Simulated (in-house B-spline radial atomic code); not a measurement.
Inner levels of radium as electrons are removed. A shift is the extra binding of the orbital against the neutral atom ([Rn] 7s2). Computed with a B-spline radial code for spherical atoms: non-relativistic Hartree-Fock, average of the configuration, point nuclei.

This level leaves out relativity, spin-orbit splitting included, which matters for heavy ions.

| ion | configuration | shift of 4s (eV) | shift of 1s (eV) | shift of 2s (eV) | radius of 4s (bohr) | radius of 1s (bohr) | radius of 2s (bohr) | Σ<r²> (bohr²) | change of density at nucleus (bohr⁻³) |
| --- | --- | --- | --- | --- | --- | --- | --- | --- | --- |
| Ra23+ | [Kr] 4d10 4f14 5s2 5p3 | 523.08 | 559.44 | 552.46 | 0.38349 | 0.017189 | 0.072022 | 9.0615 | 153.11 |
| Ra24+ | [Kr] 4d10 4f14 5s2 5p2 | ? | ? | ? | ? | ? | ? | ? | ? |
| Ra25+ | [Kr] 4d10 4f14 5s2 5p1 | ? | ? | ? | ? | ? | ? | ? | ? |
| Ra26+ | [Kr] 4d10 4f14 5s2 | 630.71 | 682.7 | 670.84 | 0.38254 | 0.017189 | 0.072014 | 6.9496 | 239.86 |
| Ra27+ | [Kr] 4d10 4f14 5s1 | 667.27 | 725.11 | 711.56 | 0.38271 | 0.017189 | 0.072013 | 6.3118 | -186.69 |
| Ra28+ | [Kr] 4d10 4f14 | 704.23 | 768.15 | 752.84 | 0.38249 | 0.017189 | 0.072013 | 5.6905 | -629.95 |
| Ra29+ | [Kr] 4d10 4f13 | 760.37 | 833.22 | 819.33 | 0.38082 | 0.017189 | 0.072015 | 5.4491 | -593.31 |
| Ra30+ | [Kr] 4d10 4f12 | 817.37 | 899.77 | 887.34 | 0.37912 | 0.017189 | 0.072017 | 5.2182 | -554.98 |

(1) Fill in the row of Ra24+.

(2) Fill in the row of Ra25+.

## Answers

(1) shift of 4s (eV): 558.51; shift of 1s (eV): 599.84; shift of 2s (eV): 591.31; radius of 4s (bohr): 0.38318; radius of 1s (bohr): 0.017189; radius of 2s (bohr): 0.072019; Σ<r²> (bohr²): 8.3371; change of density at nucleus (bohr⁻³): 181.34.

(2) shift of 4s (eV): 594.39; shift of 1s (eV): 640.93; shift of 2s (eV): 630.77; radius of 4s (bohr): 0.38287; radius of 1s (bohr): 0.017189; radius of 2s (bohr): 0.072017; Σ<r²> (bohr²): 7.6334; change of density at nucleus (bohr⁻³): 210.25.

Timing: 9 timed runs behind this took 0.06 to 0.12 s of wall time each (median 0.09 s), on one thread (processor not recorded).
